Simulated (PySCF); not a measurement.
Job file and geometry (Å, from GFN2-xTB) of an NMR shielding run on SMILES C1[C@@H](OC)[Ge@@H]([Cl])[CH2]1, C$_{4}$H$_{9}$ClGeO, PySCF, GIAO PBE0/pcSseg-1 NMR shielding, non-relativistic, gas phase; density fitting, a coarse starting grid and PySCF grid level 2 are the driver's defaults:

```
$ OMP_NUM_THREADS=1 python probes_run.py task.json out

{"job": {"kind": "nmr", "xc": "PBE0", "basis": "pcSseg-1"}, "charge": 0, "multiplicity": 1}
C      2.353402     0.198432     0.174740
O      1.079863     0.644626    -0.217230
C      0.072390     0.497628     0.755200
C     -0.504498    -0.928195     0.842600
C     -1.545085    -0.940358    -0.287873
Ge    -1.601465     1.073107    -0.246592
Cl    -1.322352     2.132415    -2.041753
H      2.372631    -0.882009     0.357236
H      2.684366     0.715249     1.084463
H      3.030015     0.435011    -0.644368
H      0.409338     0.896559     1.719400
H     -0.986495    -1.051151     1.812501
H      0.256236    -1.701157     0.734157
H     -2.429661    -1.535006    -0.075024
H     -1.109766    -1.291756    -1.222020
H     -2.766517     1.745550     0.510635
```

Q: What does the program print?

A: 
```
coarse grid: 61880 points
cycle   1  E = -2769.1876334769  dE =  1.224e-01  |g| = 1.055e+00  |ddm| = 3.697e+00
cycle   2  E = -2769.0671607118  dE =  1.205e-01  |g| = 1.299e+00  |ddm| = 1.674e+00
cycle   3  E = -2769.3095969052  dE = -2.424e-01  |g| = 1.610e-01  |ddm| = 1.160e+00
cycle   4  E = -2769.3138212300  dE = -4.224e-03  |g| = 6.731e-02  |ddm| = 1.572e-01
cycle   5  E = -2769.3144403491  dE = -6.191e-04  |g| = 1.102e-02  |ddm| = 5.441e-02
cycle   6  E = -2769.3144662850  dE = -2.594e-05  |g| = 2.901e-03  |ddm| = 1.449e-02
cycle   7  E = -2769.3144683277  dE = -2.043e-06  |g| = 9.629e-04  |ddm| = 3.500e-03
final grid: 129176 points
cycle   8  E = -2769.3144408768  dE =  1.977e-07  |g| = 1.375e-03  |ddm| = 2.558e-03
cycle   9  E = -2769.3144402909  dE =  5.859e-07  |g| = 2.043e-03  |ddm| = 3.189e-03
cycle  10  E = -2769.3144413646  dE = -1.074e-06  |g| = 7.656e-05  |ddm| = 1.914e-03
cycle  11  E = -2769.3144413658  dE = -1.251e-09  |g| = 1.594e-05  |ddm| = 8.061e-05
cycle  12  E = -2769.3144413658  dE = -4.138e-11  |g| = 3.412e-06  |ddm| = 1.447e-05
converged SCF energy = -2769.3144413658

GIAO shielding tensors (ppm)
atom      isotropic    diamagn.    paramagn.     s11        s22        s33       span
  0 C      128.694     244.179    -115.485     90.537    111.437    184.108     93.571
  1 O      309.101     398.515     -89.413    279.048    308.683    339.573     60.524
  2 C       87.355     248.991    -161.636     67.733     89.078    105.254     37.521
  3 C      159.146     249.772     -90.626    147.596    156.437    173.404     25.808
  4 C      151.735     250.431     -98.696    108.410    159.831    186.963     78.553
  5 Ge    1287.442    2754.248   -1466.805   1181.888   1301.246   1379.193    197.305
  6 Cl     965.288    1148.361    -183.072    870.768    994.232   1030.865    160.098
  7 H       28.186      30.145      -1.959     23.516     26.480     34.562     11.046
  8 H       28.866      28.951      -0.085     24.847     26.131     35.621     10.774
  9 H       27.859      28.802      -0.943     23.456     25.481     34.639     11.184
 10 H       27.377      32.290      -4.913     24.568     27.633     29.930      5.362
 11 H       30.004      31.682      -1.678     25.948     28.045     36.018     10.070
 12 H       29.265      31.413      -2.149     24.370     27.898     35.526     11.157
 13 H       29.441      29.428       0.013     24.530     27.162     36.630     12.099
 14 H       29.081      30.372      -1.291     25.944     27.237     34.062      8.118
 15 H       25.241      27.146      -1.905     18.067     21.143     36.515     18.448
```

Relativistic effects, spin–orbit coupling among them, are left out; they matter for Ge and for the light atoms bonded to it.

Size and cost of the density-fitted run: 195 basis functions, 35 s wall time on 1 thread of an Arm Neoverse V2, shared host; peak memory 0.82 GiB.
